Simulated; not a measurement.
Species: Hg. Configuration: [Hg]. Method: Dirac Kohn-Sham, PBEsol, spin-unpolarised, spherical densities, point nucleus; computed with a radial shooting solver on a logarithmic mesh with Libxc functionals.

Radial electron density D(r) = 4 pi r^2 rho(r):

r (bohr),D(r) (e/bohr)
0.0008483,8.920
0.00115,13.92
0.001558,21.35
0.002112,31.98
0.002862,46.43
0.003879,64.61
0.005257,84.95
0.007068,103.2
0.009579,114.9
0.01298,115.1
0.01759,106.7
0.02384,103.6
0.03232,119.7
0.0438,144.6
0.05936,144.7
0.08044,121.3
0.109,124.8
0.1478,139.2
0.2002,102.0
0.2714,77.97
0.3678,91.92
0.4985,65.16
0.6756,31.69
0.9083,22.44
1.231,14.98
1.668,7.349
2.261,3.142
3.064,1.133
4.153,0.2808
5.628,0.03991
7.628,0.002592

D(r) has 4 maxima, at r = 0.0112, 0.0510, 0.142, 0.368 bohr, and minima at 0.0220, 0.0914, 0.261 bohr, inside which lie 2.03, 11.08, 30.06 electrons.

Run time: the run behind this took 0.21 s of wall time on one thread (processor not recorded).
